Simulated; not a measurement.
Program: an electronic-structure code.

Input:

```yaml
crystal:
  periodic: [false, false, false]
  atoms:
    - { symbol: Ta, position_ang: [-0.005792, 0.248146, 0.17346] }
    - { symbol: F, position_ang: [1.724643, 0.854004, 0.324795] }
    - { symbol: F, position_ang: [0.108359, -0.628376, 1.687855] }
    - { symbol: "N", position_ang: [0.489616, -0.533036, -1.544224] }
    - { symbol: H, position_ang: [0.007971, -0.872065, -2.406149] }
    - { symbol: H, position_ang: [1.387912, -0.156804, -1.978439] }
    - { symbol: F, position_ang: [-0.802798, 1.86423, 0.244067] }
    - { symbol: F, position_ang: [-1.647418, -0.761602, 0.453761] }
basis:
  gaussian: { orbitals: def2-SVP }
hamiltonian:
  xc: pbe
md:
  timestep: 0.5
  n_steps: 25
  ensemble: nvt_langevin
  temperature: 1000.0
  initial_velocities: maxwell_boltzmann
  seed: 797969
  temperature_schedule: [{ n_steps: 500, end_temperature: 100.0 }]
```

Launched with:

```bash
$ dft run input.yaml --threads 4 --pin off --max-ram 5120MiB --backend cpu --events-out ev --progress --plain --runs-dir out
```

Question: What happens when this is run?

Answer: The input was rejected before any iteration.

```
Error: invalid value for `md.temperature_schedule`: takes 500 steps (the sum of its n_steps), more than the run's md.n_steps: 25 — raise that, or shorten the schedule
```

Time and hardware: the PBE/def2-SVP dynamics run behind this (8 atoms in its input) lasted 0.02 s of wall time on 4 threads of Arm Neoverse V2. The host was shared, and the program was a development build.
